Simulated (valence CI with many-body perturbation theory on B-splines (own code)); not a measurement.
Results of a calculation; reference values are marked as such.
# Sg⁹²⁺: what the settings do

Level of theory: configuration interaction combined with many-body perturbation theory (CI+MBPT): four valence electrons over a frozen Dirac-Fock core [Ne], radial functions for each j: 6 s, 6 p, 5 d, 3 f, 1 g, with the one-electron correlation potential Σ1 (screened to all orders), the two-electron term Σ2, the three-electron term Σ3, Breit, model QED; selected single and double excitations, second order for the rest, scaled by the run's own slope (own B-spline code, finite nucleus).

The last digits are not significant, and no measured levels were compared; by estimate large intervals hold to a few tenths of a per cent, small ones and those within an open d or f shell to about a per cent.

The reference run has the lowest level (3s^2 3p1/2^2) J=0 and an ionisation energy of 16590.1 eV. Its largest variational space holds 9998 state functions.

Levels are named by their leading jj configuration (3d3/2^4 stands for four electrons in 3d with j = 3/2), which in mixed levels can hold well under half, so a name can repeat and another be missing.

Reference levels: (3s^2 3p1/2 3p3/2) J=1 2183.8, (3s^2 3p1/2 3p3/2) J=2 2196.3, (3s 3p1/2^2 3p3/2) J=2 2494.9, (3s 3p1/2^2 3p3/2) J=1 2527.3, (3s^2 3p1/2 3d3/2) J=2 2531.5, (3s^2 3p1/2 3d3/2) J=1 2619.0, (3s 3p1/2^2 3d3/2) J=1 2851.0, (3s 3p1/2^2 3d3/2) J=2 2863.9, (3s^2 3p1/2 3d5/2) J=2 2988.1, (3s^2 3p1/2 3d5/2) J=3 2992.6, (3s 3p1/2^2 3d5/2) J=3 3300.4, (3s 3p1/2^2 3d5/2) J=2 3324.6 eV.

(1) Rank these changes by the mean size of the shift of these levels, smallest first.
A. correlating orbitals by l 3 3 3 2 1 → 2 2 1 1 0; natural orbitals for correlation on → off
B. averaging of valence orbitals over low configurations on → off
C. shift of the energy in Σ1 (hartree) 0 → 102.4
D. highest l with Σ1, explicit Σ2 and valence Breit (higher l get mean screening factors) 3 → 0

Answers

(1) B (160 cm⁻¹), C (310 cm⁻¹), A (3000 cm⁻¹), D (15000 cm⁻¹).

Timing: 4 timed runs behind this took 3.8 to 6.1 s of wall time each, on one thread of AMD EPYC 9R45 (Zen 5). The hosts were shared, so the times are rough.
